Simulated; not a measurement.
Reactions of CH$_{5}$InO$_{2}$ (`[CH3][In]([OH])[OH]`).

Calculated with an electronic-structure code (gas phase, PBE0-D4/def2-TZVP geometries, no zero-point term in ΔE). CCSD(T)/CBS is the MP2 limit (def2-TZVPP, def2-QZVPP) plus CCSD(T) − MP2 in def2-TZVPP, frozen cores. Functionals use def2-TZVPP. Elements past krypton have def2 core potentials. For Ga, In, Mg, Sc outer-core shells are correlated without core-valence functions, which leaves a few kJ/mol of doubt a bond. Scalar relativity is left out up to krypton. One conformer a species, not always the lowest. Close contacts that the SMILES don't draw, and that count in the energies: O···Ga 2.33 Å in `C[B]([GaH2])CO`.

| reaction | PBE-D4 (eV) |
| --- | --- |
| `[CH3][In]([OH])[OH]` + `OC1(F)BC1` → `[CH3][In]([OH])[F]` + `OC1(O)BC1` | -0.44 |
| `[CH3][In]([OH])[OH]` + `F[SiH]1CO1` → `[OH][In]([OH])[F]` + `C[SiH]1CO1` | 0.71 |
| `[CH3][In]([OH])[OH]` + `[CH3][AlH][O][SiH3]` → `[OH][In]([OH])[O][SiH3]` + `[CH3][AlH][CH3]` | 1.26 |
| `[CH3][In]([OH])[OH]` + `C[B]([GaH2])CO` → `[CH3][In]([OH])[GaH2]` + `CB(O)CO` | -1.66 |
| `[CH3][In]([OH])[OH]` + `[OH][Sc]([F])[Cl]` → `[CH3][In]([OH])[Cl]` + `[OH][Sc]([OH])[F]` | -0.39 |
| `[CH3][In]([OH])[OH]` + `[SH][Mg][SH]` → `C[S][Mg][SH]` + `[OH][InH][OH]` | 0.59 |
| `[CH3][In]([OH])[OH]` + `CCB(O)S` → `C[CH2][In]([OH])[OH]` + `CB(O)S` | 0.04 |

(1) Give the CCSD(T)/CBS values in the same order. (Estimate.)

Largest T1 diagnostic: 0.017, for `[OH][In]([OH])[F]`.

Results:

(1) The program gave: -0.42, 0.85, 1.29, -1.59, -0.41, 0.67, 0.06 eV.

Wall-clock times of runs on species here (5 to 13 atoms): PBE-D4/def2-TZVPP single point (22 runs), 0.85 to 4.4 s each on 2 to 4 threads, plus one NVIDIA H100 GPU for one of the runs; PBE0-D4/def2-TZVP vibrational analysis (20 runs), 21 s to 3.6 min each on 2 to 4 threads, plus one NVIDIA H100 GPU for 2 of the runs. They ran on various AMD EPYC and Arm Neoverse processors (where recorded). Some hosts and some GPUs were shared, so the times are rough. The program was a development build.
